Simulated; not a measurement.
Someone proposes this structure and relaxes it. Ga(Me)2(NH2) (intended: SMILES [CH3][Ga]([CH3])[NH2]), all coordinates scaled by 0.88.

```xyz
12

Ga     0.0849    -0.0268     0.0685
C     -1.2352    -1.2281    -0.0662
H     -0.9061    -2.0578    -0.4242
H     -1.9385    -0.9119    -0.6398
H     -1.6094    -1.4114     0.8000
C      0.2141     1.5516    -0.7648
H      0.7823     1.4822    -1.5373
H      0.5915     2.2145    -0.1796
H     -0.6479     1.8592    -1.0604
N      1.2741    -0.3935     1.0872
H      2.0054     0.0988     1.2172
H      1.3847    -1.1768     1.4993
```
Charge 0, spin multiplicity 1.

Problem. What does the optimisation end at, by PBE0/def2-TZVP, restricted as run?

Solution. After 34 energy evaluations the energy has fallen by 441.4 kJ/mol and the intended bonds are there. The end point (C1): minimum.

Final geometry:
```xyz
12

Ga     0.0902    -0.0211     0.1012
C     -1.3056    -1.3851    -0.1550
H     -1.1559    -1.9074    -1.1039
H     -2.2973    -0.9280    -0.1921
H     -1.2969    -2.1272     0.6450
C      0.2886     1.6437    -0.9299
H      0.3762     1.4286    -1.9979
H      1.1691     2.2090    -0.6201
H     -0.5901     2.2810    -0.8014
N      1.3187    -0.3325     1.4145
H      2.0821     0.2849     1.6334
H      1.3208    -1.1460     2.0062
```

Bonds are judged by distance (1.2 times the sum of covalent radii, 1.32 for bridging hydrogen, 1.5 where pieces are held stiffly; atoms across a flat four-ring of two O, N, S or halogen bridges, and doubly bridged s-block atoms, are not joined).
